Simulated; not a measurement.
The radium ion Ra81+, 7 electrons, occupied as [He] 2s2 2p3 (the NIST ground configuration).

Calculated with a radial shooting solver on a logarithmic mesh with Libxc functionals: scalar-relativistic Kohn-Sham, PBE, spin-polarised, spherical densities, finite nucleus; open shells are filled with parallel spins first (spin-orbit coupling, left out, can overturn this in heavy ions); Fermi nuclear charge, rms radius 5.7211 fm.

Energy parts (hartree):
| part | energy |
|---|---|
| total | -13662.8582 |
| kinetic | 16949.7304 |
| electron-nucleus | -31038.3642 |
| Hartree | 555.6639 |
| exchange-correlation | -129.8883 |

Orbitals (lengths in bohr, moments of r in powers of bohr; <r^-3> diverges for s and p1/2; r(max) is where P^2 peaks):
| orbital | occ. | eigenvalue (hartree) | <r^-3> | r(max) | <r> |
|---|---|---|---|---|---|
| 1s up | 1 | -4180.623 | - | 0.008778 | 0.01454 |
| 1s down | 1 | -4178.236 | - | 0.008775 | 0.01453 |
| 2s up | 1 | -1021.638 | - | 0.05085 | 0.05964 |
| 2s down | 1 | -1017.317 | - | 0.05090 | 0.05974 |
| 2p up | 3 | -915.4096 | 42280 | 0.04262 | 0.05445 |
| 2p down | 0 | -910.5474 | 42150 | 0.04269 | 0.05458 |

The highest occupied level is 2p up at -24910 eV. Spin moment in Bohr magnetons: 3. The spin density at the nucleus is -759 e/bohr^3 (1s -2163, 2s 1404). Summed over all electrons, <r^2> = 0.01987 bohr^2, which gives a Langevin (diamagnetic) susceptibility term of -0.0157 x 10^-6 cm^3/mol. The density falls to 0.001 e/bohr^3 at r = 0.25 bohr.

Timing: the calculation behind this took 0.07 s of wall time on one thread (processor not recorded).
